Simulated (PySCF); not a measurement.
This PySCF input asks for the NMR shieldings of `InChI=1S/C2H6GeS2/c1-2-5-3-4-1/h1-3H2`; the geometry comes from GFN2-xTB.

```python
import basis_set_exchange as bse
import numpy as np
from pyscf import gto, dft
from pyscf.prop import nmr

atoms = """
C    -0.796909   -1.012862   -0.182196
C    -1.206457    0.343608    0.341865
S     0.143663    1.141997    1.295808
Ge    1.736214    0.579807   -0.144628
S     0.606137   -0.893740   -1.360312
H    -0.509076   -1.678724    0.631434
H    -1.612361   -1.464135   -0.747165
H    -2.036910    0.245907    1.040777
H    -1.495037    1.009526   -0.471379
H     2.942184    0.004566    0.577773
H     2.233976    1.726721   -1.007941
"""
names = dict.fromkeys(["C", "S", "Ge", "H"], "pcSseg-1")
basis = {el: gto.basis.parse(bse.get_basis(n, elements=[el], fmt="nwchem")) for el, n in names.items()}
mol = gto.M(atom=atoms, basis=basis, charge=0, verbose=0)
mf = dft.RKS(mol, xc="PBE0")
mf.grids.level = 2
mf.grids.alignment = dft.numint.BLKSIZE   # the property module wants whole blocks of grid points
mf.conv_tol = 1e-9
mf.kernel()

calc = nmr.RKS(mf)   # GIAO
C = mf.mo_coeff
Co = C[:, mf.mo_occ > 0]
resp = mf.gen_response(singlet=True, hermi=2)
def vind(x):   # induced exchange potential for any number of trial vectors
    d = np.einsum("pi,xij,qj->xpq", C, 2 * x.reshape(-1, C.shape[1], Co.shape[1]), Co, optimize=True)
    return np.einsum("xpq,pi,qj->xij", resp(d - d.transpose(0, 2, 1)), C, Co, optimize=True).ravel()
mo1, _ = nmr.rhf.solve_mo1(calc, with_cphf=vind)
sigma = calc.kernel(mo1)
for i, s in enumerate(sigma):   # ppm
    print("%2d %-2s %9.2f" % (i, mol.atom_pure_symbol(i), np.trace(s) / 3))
```

**Question.** What are the results?

**Answer.** 
```
 0 C     143.91
 1 C     143.94
 2 S     630.06
 3 Ge   1322.56
 4 S     630.25
 5 H      29.17
 6 H      28.59
 7 H      28.59
 8 H      29.17
 9 H      25.99
10 H      25.99
```

These numbers come from an equivalent density-fitted implementation of the same equations, which agrees with the script to about 0.01 ppm for H and up to a few tenths of a ppm for heavy atoms, so last digits may differ.

Relativistic effects, spin–orbit coupling among them, are left out; they matter for Ge and for the light atoms bonded to it.

Size and cost of the density-fitted run: 153 basis functions, 14 s wall time on 1 thread of an x86-64 server CPU, shared host.
